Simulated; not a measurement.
All-electron atom: Ta+ in [Kr] 4d10 4f14 5s2 5p4 5d3 6s1 5f2 (not the ground configuration). All-electron calculation, Dirac Kohn-Sham, PBE, spin-unpolarised, spherical densities, finite nucleus; open shells fill j = l - 1/2 first; Fermi nuclear charge, rms radius 5.3507 fm. Program: a radial shooting solver on a logarithmic mesh with Libxc functionals.

X-ray form factor f0, the Fourier transform of the density (f0(0) = 72):

sin(theta)/lambda (1/angstrom),f0 (electrons)
0.05,70.189
0.1,67.298
0.15,64.376
0.2,61.173
0.25,57.859
0.3,54.595
0.4,48.468
0.5,43.026
0.6,38.292
0.8,30.660
1,25.022
1.25,20.235
1.5,17.250
2,13.672

Timing: the calculation behind this took 0.2 s (wall time) on one thread of Arm Neoverse V2. The host was shared, so the time is rough.
